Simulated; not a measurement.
Hs II, 107 electrons, occupied as [Rn] 5f14 6d5 7s2 (the NIST ground configuration). Calculated with a radial shooting solver on a logarithmic mesh with Libxc functionals: scalar-relativistic Kohn-Sham, exchange-only LDA, spin-unpolarised, spherical densities, finite nucleus; Fermi nuclear charge, rms radius 5.97 fm (estimated from 0.836 A^(1/3) + 0.57 fm).

X-ray form factor f0, the Fourier transform of the density (f0(0) = 107):

sin(theta)/lambda (1/angstrom)  f0 (electrons)
0.05                                   105.706
0.1                                    102.252
0.15                                    97.565
0.2                                     92.473
0.25                                    87.436
0.3                                     82.631
0.4                                     73.869
0.5                                     66.282
0.6                                     59.840
0.8                                     49.851
1                                       42.668
1.25                                    36.144
1.5                                     31.146
2                                       23.304

Time and hardware: the run behind this took 0.19 s (wall time) on one thread of Arm Neoverse V2. The host was shared with other jobs.
